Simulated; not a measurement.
All-electron atom: the dubnium ion Db5+ in [Rn] 5f14.

Method: Dirac Kohn-Sham, PBE, spin-unpolarised, spherical densities, finite nucleus; Fermi nuclear charge, rms radius 5.96 fm (estimated from 0.836 A^(1/3) + 0.57 fm); computed with a radial shooting solver on a logarithmic mesh with Libxc functionals.

Energy parts (eV):
part                       energy
total                 -1080689.77
kinetic                1445403.50
electron-nucleus      -2897850.13
Hartree                 388508.31
exchange-correlation    -16751.46

Orbitals (lengths in bohr, moments of r in powers of bohr; r(90%) holds 90 % of the orbital's charge):
orbital  occ.  eigenvalue (eV)      <r^2>      <r>  r(90%)       <r^4>  small-component weight
1s1/2       2        -161128.8  0.0001759  0.01106  0.0208   9.346e-08                1.75e-01
2s1/2       2        -31789.26   0.002528  0.04547  0.0729  0.00001173                4.24e-02
2p1/2       2        -30868.79   0.001673  0.03592  0.0621   6.344e-06                4.28e-02
2p3/2       4        -23297.30   0.002825  0.04810  0.0783  0.00001576                3.38e-02
3s1/2       2        -8390.784    0.01652   0.1195   0.177   0.0004182                1.48e-02
3p1/2       2        -7952.247    0.01457   0.1111   0.169   0.0003433                1.49e-02
3p3/2       4        -6148.856    0.02056   0.1328   0.199   0.0006625                1.22e-02
3d3/2       4        -5461.314    0.01516   0.1136   0.177   0.0004048                1.21e-02
3d5/2       6        -5129.385    0.01671   0.1197   0.185   0.0004822                1.15e-02
4s1/2       2        -2338.582    0.07477   0.2570   0.368    0.007997                5.65e-03
4p1/2       2        -2129.583    0.07317   0.2531   0.367    0.007837                5.57e-03
4p3/2       4        -1629.459    0.09801   0.2937   0.423     0.01391                4.54e-03
4d3/2       4        -1301.832    0.09430   0.2861   0.423     0.01355                4.32e-03
4d5/2       6        -1215.921     0.1016   0.2974   0.438     0.01568                4.09e-03
4f5/2       6        -784.4357    0.08959   0.2781   0.425     0.01373                3.74e-03
4f7/2       8        -759.9024    0.09289   0.2834   0.433     0.01470                3.65e-03
5s1/2       2        -600.3552     0.2983   0.5163   0.727      0.1240                2.04e-03
5p1/2       2        -510.9160     0.3140   0.5285   0.750      0.1396                1.93e-03
5p3/2       4        -375.8013     0.4206   0.6120   0.869      0.2509                1.53e-03
5d3/2       4        -245.2459     0.4942   0.6598   0.955      0.3634                1.29e-03
5d5/2       6        -225.5605     0.5359   0.6871   0.995      0.4282                1.21e-03
6s1/2       2        -136.1236      1.363    1.106    1.56       2.629                5.29e-04
6p1/2       2        -107.3470      1.617    1.202    1.72       3.779                4.45e-04
6p3/2       4         -83.4848      2.284    1.430    2.04       7.522                3.14e-04
5f5/2       6         -78.0496     0.9109   0.8774    1.36       1.507                7.54e-04
5f7/2       8         -74.6721     0.9616   0.9009    1.40       1.689                7.20e-04

The highest occupied level is 5f7/2 at -74.672 eV. The electron density at the nucleus is 1.878e+07 e/bohr^3. The density falls to 0.001 e/bohr^3 at r = 2.93 bohr. Summed over all electrons, <r^2> = 39.64 bohr^2, which gives a Langevin (diamagnetic) susceptibility term of -31.4 x 10^-6 cm^3/mol.

Time and hardware: the run behind this took 0.24 s on one thread (processor not recorded).
